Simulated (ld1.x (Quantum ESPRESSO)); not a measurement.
## Transferability test, TM potential for europium (Eu)

```
Element                 : europium
Generator               : ld1.x (Quantum ESPRESSO) 7.5
Type                    : norm-conserving Troullier–Martins (Kleinman–Bylander form)
Functional              : PBE
Relativity              : scalar-relativistic
Frozen core             : [Kr] 4d10
Valence charge          : 17
Reference configuration : 4f7 5s2 5p6 5d1 6s1 6p0
Partial waves           : 5s (bound): rc 1.30 bohr; 5p (bound): rc 1.55 bohr; 5d (bound): rc 4.05 bohr; 4f (bound): rc 0.95 bohr
Local potential         : the f channel
Core correction         : a·sin(br)/r model core inside 0.75 bohr
```

Occupied shells without a wave of their own: 6s. They enter only through the test configuration that unscreens the potential, and ld1.x also counts them in the model core charge.

Energies are relative to the spin-unpolarised reference configuration 4f7 5s2 5p6 5d1 6s1 6p0; without spin polarisation the order of configurations can differ from experiment. Not all tests gave a result: 3 of 7 tests not solved or not reliable. Left out of the table: 4f6 5s2 5p6 5d1 6s1 6p0 (solver errors, printed error -13.8 eV); 4f7 5s2 5p5 5d0 6s2 6p0 (solver errors, printed error -12.1 eV); 4f7 5s1 5p6 5d0 6s2 6p0 (solver errors, printed error -12.1 eV). The frozen-core shift is the all-electron ΔE with the core orbitals held at their reference shape minus the fully relaxed ΔE.

ld1.x takes every shell without a wave as core, so the model core holds the 6s electrons as well and exchange and correlation see them twice. This cancels in the reference configuration, but the file is broken for other ones, and its errors say nothing about a proper core correction.

```tsv
valence configuration	charge	ΔE all-electron (eV)	error AE − PS (meV)	frozen-core shift (meV)
4f7 5s2 5p6 5d0 6s2 6p0	0	-2.161	-31	-0.6
4f7 5s2 5p6 5d0 6s1 6p0	+1	3.857	-34	+2.7
4f7 5s2 5p6 5d0 6s0 6p0	+2	15.093	-178	+7.8
4f6 5s2 5p6 5d0 6s0 6p0	+3	39.495	-129	+39
```

Levels in the configuration 4f7 5s2 5p6 5d0 6s0 6p0:

```json
{"level": "4f", "all-electron (eV)": "-16.149", "pseudo (eV)": "-16.030"}
{"level": "5s", "all-electron (eV)": "-58.234", "pseudo (eV)": "-58.191"}
{"level": "5p", "all-electron (eV)": "-37.267", "pseudo (eV)": "-37.250"}
```

A variational frozen-core shift is positive and of second order in the change. This column holds negative values, so the frozen-core run of ld1.x carries numerical noise or an error of first order here, and the column gives no more than the rough size of the effect.

Note: ghost states, extra bound levels that the all-electron valence spectrum of the same l lacks: s at -1043.8 eV, p at -612.4 eV, d at -256.7 eV, s at -96.1 eV. A true bound ghost makes a file unfit for plane-wave use.

Cost: the calculation behind this took 7.5 s of wall time on one thread (processor not recorded).
